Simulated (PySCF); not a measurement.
Work out the structure from these simulated measurements.

Elements present: C, H, O and Si. Monoisotopic mass: 174.0352 u.

- NMR, other nuclei: isotropic shieldings of nuclei other than C and H, by class: 296 (1 O), 373 (1 Si), 414 (1 Si), 428 (1 Si) ppm [GIAO PBE0/pcSseg-1]
- Dipole: 1.59 D [PBE0/pcSseg-1]
- Rotational structure: rotational constants A, B, C: 1.226, 0.589, 0.473 GHz [GFN2-xTB]
- 13C NMR: chemical shifts (computed TMS as zero) by class: 105.6 (1 C), 85.9 (1 C), 64.1 (1 C), 20.1 (1 C), -10.9 (1 C) ppm [GIAO PBE0/pcSseg-1]
- 1H NMR: chemical shifts (computed TMS as zero) by class: 5.19 (1 H), 5.01 (1 H), 4.84 (1 H), 4.63 (1 H), 4.19 (1 H), 4.03 (1 H), 4.00 (3 H), 1.95 (1 H), 1.31 (3 H), -0.48 (1 H) ppm [GIAO PBE0/pcSseg-1]

Electronic properties: PySCF, gas phase, density fitting. Levels stand in brackets. One conformer (not necessarily the lowest) at the GFN2-xTB geometry, without solvent, vibrations or thermal averaging. Each NMR value is the plain mean over a class of atoms that symmetry, rotation or inversion makes alike.

**Question.** Which formula fits the mass and the elements?

**Answer.** C5H14OSi3 (calculated 174.0352). No other formula that holds each of these elements comes within 0.0003 u with a fitting electron parity and a possible valence count.

**Question.** Propose a structure and show how it fits.

**Answer.** Numbering: `[CH:1]#[C:2][SiH2:3][C@@H:4]([SiH3:5])[SiH2:6][O:7][CH2:8][CH3:9]`. Its formula, C5H14OSi3, gives 2 degrees of unsaturation: 0 rings and 2 π bonds in the structure found. 5 carbons fall into 5 classes; from least to most shielded: terminal alkyne carbon [C1] (105.6 ppm), alkyne carbon [C2] (85.9 ppm), sp3 carbon bound to oxygen [C8] (64.1 ppm), methyl carbon [C9] (20.1 ppm), sp3 carbon bound to silicon [C4] (-10.9 ppm). Hydrogen classes from least to most shielded: 1 H on an oxygen-bound silicon, Si6 (5.19 ppm), 1 H on an oxygen-bound silicon, Si6 (5.01 ppm), 1 H on an SiH2 silicon, Si3 (4.84 ppm), 1 H on an SiH2 silicon, Si3 (4.63 ppm), 1 H on an sp3 carbon bound to oxygen, C8 (4.19 ppm), 1 H on an sp3 carbon bound to oxygen, C8 (4.03 ppm), 3 H on an SiH3 silicon, Si5 (4.00 ppm), 1 H on a terminal alkyne carbon, C1 (1.95 ppm), 3 H on a methyl carbon, C9 (1.31 ppm), 1 H on an sp3 carbon bound to silicon, C4 (-0.48 ppm). The other shieldings belong to: 296 ppm, silyl ether oxygen [O7]; 373 ppm, oxygen-bound silicon [Si6]; 414 ppm, SiH2 silicon [Si3]; 428 ppm, SiH3 silicon [Si5]. The optimised geometry has point group C1 and is an asymmetric top. Structure: `C#C[SiH2][C@@H]([SiH3])[SiH2]OCC`. Computed isomers that give other values at the same levels: `O=CC([SiH3])([SiH3])[SiH2]C1CC1` (13C chemical shifts (computed TMS as zero) by class: 208.2 (1 C), 29.6 (1 C), 4.6 (2 C), -5.9 (1 C) ppm); `CCOC1=C[SiH2]C1([SiH3])[SiH3]` (13C chemical shifts (computed TMS as zero) by class: 179.3 (1 C), 84.3 (1 C), 66.3 (1 C), 16.8 (1 C), 13.0 (1 C) ppm); `COCC1=C[SiH2]C1([SiH3])[SiH3]` (13C chemical shifts (computed TMS as zero) by class: 177.4 (1 C), 125.6 (1 C), 77.6 (1 C), 59.8 (1 C), 12.1 (1 C) ppm). The assignments are read from this structure; whether some other isomer fits the data as well wasn't checked. The mirror image fits equally.

Conformer computed: `[CH:1]#[C:2][SiH2:3][C@@H:4]([SiH3:5])[SiH2:6][O:7][CH2:8][CH3:9]`: C2–Si3–C4–Si5 -66°, Si3–C4–Si6–O7 52°, C4–Si6–O7–C8 -171°, Si6–O7–C8–C9 -64°.

Timing: 4 timed runs behind this (PBE0/pcSseg-1 NMR shielding; inputs of 23 atoms) took 74 s to 2 min of wall time each, on one thread of various Arm Neoverse processors (where recorded). Some hosts were shared, so the times are rough.
